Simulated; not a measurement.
Start from `[Cl][Mg][Cl]` and change one element to get `[Cl][Zn][Cl]`.

PBE0-D4/def2-TZVP geometries, multiplicity 1.

Outer-core shells of Mg are correlated without core-valence functions. Scalar relativity is left out up to krypton.

```tsv
property	`[Cl][Mg][Cl]`
vertical ionisation energy (CCSD(T)/def2-TZVPP) / eV	11.68
LUMO energy (PBE/def2-TZVPP) / eV	-2.50
HOMO energy (B3LYP/def2-TZVPP) / eV	-8.73
size of the dipole moment (PBE/def2-TZVPP) / D	0.01
HOMO–LUMO gap (ωB97M-V/def2-TZVPP) / eV	10.92
HOMO energy (PBE0/def2-TZVPP) / eV	-9.02
```

**Question.** Give the same properties after the change, and the shifts. (An estimate is asked.)

**Answer.** The program gave:
```json
{"property": "vertical ionisation energy (CCSD(T)/def2-TZVPP) / eV", "`[Cl][Zn][Cl]`": "11.78", "shift": "0.10"}
{"property": "LUMO energy (PBE/def2-TZVPP) / eV", "`[Cl][Zn][Cl]`": "-2.57", "shift": "-0.07"}
{"property": "HOMO energy (B3LYP/def2-TZVPP) / eV", "`[Cl][Zn][Cl]`": "-8.86", "shift": "-0.13"}
{"property": "size of the dipole moment (PBE/def2-TZVPP) / D", "`[Cl][Zn][Cl]`": "0.00", "shift": "-0.01"}
{"property": "HOMO–LUMO gap (ωB97M-V/def2-TZVPP) / eV", "`[Cl][Zn][Cl]`": "11.58", "shift": "0.66"}
{"property": "HOMO energy (PBE0/def2-TZVPP) / eV", "`[Cl][Zn][Cl]`": "-9.15", "shift": "-0.13"}
```

With PBE0 the HOMO falls by 0.13 eV and the LUMO rises by 0.15 eV, so the gap widens by about 0.28 eV. PBE moves the HOMO by -0.12 eV and ωB97M-V by -0.10 eV.

B3LYP here is the variant with VWN-RPA as its local correlation; programs differ in this.

Wall-clock times of runs on species here (3 atoms): PBE0-D4/def2-TZVPP single point (2 runs), 0.85 to 1.1 s each; B97M-V/def2-TZVPP single point (2 runs), 2.3 to 3.2 s each; wB97M-V/def2-TZVPP single point (2 runs), 3.5 to 4 s each; PBE0-D4/def2-TZVP vibrational analysis (2 runs), 5.5 s each. They ran on 2 to 4 threads of Arm Neoverse V2 (where recorded). Some hosts were shared with other jobs. The program was a development build.
